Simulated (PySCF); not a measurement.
Match each property card to its molecule.

Structures:
1. `[O]=[Ti]=[O]`
2. `[OH][Ti]([Cl])([Cl])[Cl]`
3. `C/C=C/OC`

Card P (geometry PBE0-D3(BJ)/def2-SVP):
- Rotational constants A, B, C: 1.610, 1.581, 1.147 GHz
- Static isotropic polarisability (CAM-B3LYP/def2-SVPD): 83.3 au
- HOMO energy (CAM-B3LYP/def2-SVPD): -10.58 eV
- Core binding energies (ΔSCF SCAN, pcX-2 on the ionised atom (unc-x2c-TZVPall on a metal), pcseg-1 elsewhere, spin-free X2C, 2p3/2 from a spin–orbit splitting computed afterwards within the 2p shell): Cl2p3/2 205.7 (×3), Ti2p3/2 464.5, O1s 539.1, Cl1s 2828.3 (×3) eV
- Lowest triplet excitation (Tamm–Dancoff) (TDA CAM-B3LYP/def2-SVPD): 4.29 eV
- Strongest line among the 15 lowest singlet transitions (TDDFT CAM-B3LYP/def2-SVPD): S5/S6 at 4.86 eV (255 nm, f = 0.062 summed over these states)
- Dipole moment (CAM-B3LYP/def2-SVPD): 3.03 D

Card Q (geometry PBE0-D3(BJ)/def2-SVP):
- Rotational constants A, B, C: 31.004, 8.966, 6.955 GHz
- Static isotropic polarisability (CAM-B3LYP/def2-SVPD): 31.6 au
- Point group: C2v
- Lowest triplet excitation (Tamm–Dancoff) (TDA CAM-B3LYP/def2-SVPD): 2.92 eV
- HOMO energy (CAM-B3LYP/def2-SVPD): -8.85 eV

Card R (geometry PBE0-D3(BJ)/def2-SVP):
- Rotational constants A, B, C: 16.232, 2.648, 2.344 GHz
- Static isotropic polarisability (CAM-B3LYP/def2-SVPD): 56.4 au
- Largest of the computed one-bond spin–spin couplings (means over like bonds) (B3LYP/pcJ-1, spin–dipole term left out): 13C–1H +188.2, 13C–1H +157.9, 13C–1H +147.8 (×3), 13C–1H +132.7 (×3), 13C–13C +87.9, 13C–13C +51.4, 17O–13C +27.0, 17O–13C +22.9 Hz
- Core binding energies (ΔSCF SCAN, pcX-2 on the ionised atom, pcseg-1 elsewhere, spin-free X2C): C1s 289.9, C1s 290.7, C1s 291.6, C1s 292.4, O1s 538.9 eV
- Strongest line among the 10 lowest singlet transitions (TDDFT CAM-B3LYP/def2-SVPD): S4 at 6.93 eV (179 nm, f = 0.335)

Each SMILES stands for a single optimised conformer of the isolated species, non-relativistic unless stated. Electronic properties by PySCF. Metal 2p energies of this one-determinant scheme are less reliable than its 1s energies.

**Question.** Which card belongs to which structure?

**Answer.** P = 2, Q = 1, R = 3. What ties each card to its structure:
- 1 (card Q), TiO2, monoisotopic mass 79.9 u, 3 heavy atoms: point group C2v; an asymmetric top with C = 6.955 GHz, the highest such constant on the cards; polarisability 31.6 au for 38 electrons, the smallest shown.
- 2 (card P), Cl3HOTi, monoisotopic mass 169.9 u, 5 heavy atoms: core lines of Cl, O and Ti; a nearly oblate symmetric top with C = 1.147 GHz, the lowest such constant on the cards; polarisability 83.3 au for 82 electrons, the largest shown; dipole 3.03 D.
- 3 (card R), C4H8O, monoisotopic mass 72.1 u, 5 heavy atoms: core lines of C and O; an asymmetric top with C = 2.344 GHz; polarisability 56.4 au for 40 electrons.

Run times: 9 timed runs behind this (inputs of 3 to 13 atoms) needed 3.5 s to 1.7 min of wall time each (median 31 s), on one thread of AMD EPYC (where recorded). Of these: B3LYP/pcJ-1 indirect spin-spin coupling (13 atoms), 19 s; TDDFT CAM-B3LYP/def2-SVPD (3 runs, 3 to 13 atoms), 3.5 to 59 s each; PBE0-D3(BJ)/def2-SVP geometry optimisation (3 runs, 3 to 13 atoms), 4.1 s to 1.7 min each. Each time covers all that its run computed. Some hosts were shared with other jobs, which can slow a run.
